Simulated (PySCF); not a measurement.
## Computed vibrations of Pr(CH3)3

Pr(CH3)3 (singlet in the valence; each metal's 4f electrons, 2 of them, lie in its core potential, out of spins and levels). PySCF 2.14.0, RKS PBE0, Pr lcecp-1-SVP with ECP48, C def2-SVP, H def2-SVP; non-relativistic Hamiltonian with scalar-relativistic core potentials where named; density fitting; no spin-orbit coupling. Central differences of gradients.

```xyz
13

Pr    0.0000    0.0000   -0.2281
C     2.2783    0.0230    0.6797
H     3.0703    0.1179   -0.0909
H     2.4233    0.8696    1.3791
H     2.5047   -0.9003    1.2484
C    -1.1590    1.9615    0.6797
H    -1.6373    2.6000   -0.0909
H    -1.9647    1.6639    1.3791
H    -0.4726    2.6193    1.2484
C    -1.1192   -1.9845    0.6797
H    -1.4331   -2.7180   -0.0909
H    -0.4586   -2.5334    1.3791
H    -2.0321   -1.7190    1.2484
```

Run from Python with OMP_NUM_THREADS=2. Where DIIS fails, smearing, a level shift and second-order steps follow.
It took 2.6 min on 2 threads of Arm Neoverse V1 (shared host).

Q: What are the harmonic wavenumbers and infrared intensities?

A: Modes are labelled in C3; negative numbers are unstable modes, those under 60 cm⁻¹ near the noise; a finer grid moves soft modes by up to 10 cm⁻¹.
```tsv
cm⁻¹	km/mol	symmetry
56	0.5	a
65	0.1	e
65	0.1	e
80	6.9	a
101	0.8	e
101	0.8	e
324	9.5	e
324	9.5	e
326	0.2	a
387	16.8	a
389	80.3	e
389	80.3	e
429	52.1	a
458	70.7	e
458	70.7	e
1125	6.0	e
1125	6.0	e
1128	2.3	a
1398	0.2	a
1402	3.4	e
1402	3.4	e
1409	0.2	e
1409	0.2	e
1410	6.8	a
2989	15.9	e
2989	15.9	e
2992	0.0	a
3082	5.3	e
3082	5.3	e
3084	66.9	a
3094	0.7	a
3097	21.1	e
3097	21.1	e
```

Q: Is this a minimum?

A: Yes, within the noise of the softest modes. Ideal gas at 298.15 K and 1 bar: S = 428.1 J/(mol K), Cp = 144.7 J/(mol K), H − H(0 K) = 30.2 kJ/mol (rigid rotor, harmonic modes, spin degeneracy alone, that of the 4f electrons in the core included; the modes under 60 cm⁻¹ make these uncertain).

An lcecp potential fixes the number of 4f electrons, so in runs with it no electron can move into or out of that shell.
